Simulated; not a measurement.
The gradient vanishes at this geometry of [SiH4]+.

```xyz
5

Si     0.0000     0.0000     0.0000
H      1.5272     0.0000     0.0000
H      0.0000     1.5272     0.0000
H     -1.5272     0.0000     0.0000
H      0.0000    -1.5272     0.0000
```
Charge +1, spin multiplicity 2.

### Question
Is this stationary point a minimum or a saddle point for frozen-core MP2/def2-TZVP, unrestricted? Give the evidence from the Hessian.

### Answer
Saddle of order 3, 976i, 474i, 474i cm⁻¹. Harmonic wavenumbers (cm⁻¹): 976i, 474i, 474i, 768, 1134, 1750, 1944, 1944, 2066. The lowest imaginary mode moves mainly H2, H3, H4, H5. Stepping along it and relaxing lowers the energy by 15.9 kcal/mol: the bonds are kept, in a shape that is four-coordinate with largest angles of 137° and 137° (that point against this one: sorted bond angles differing by up to 43°), and the point group is then D2d (a minimum by the MP2 Hessian, but a doubtful one: its degenerate Si–H stretch comes out at 3381 cm⁻¹, unphysically high for such a bond). Another start of this set ends 29.9 kcal/mol lower than the D2d minimum, with different bonding: two Si–H bonds give way to an H–H bond, leaving a side-on complex of SiH2+ with H2 (Cs, minimum). At the D2d minimum <S²> of the reference = 0.80.
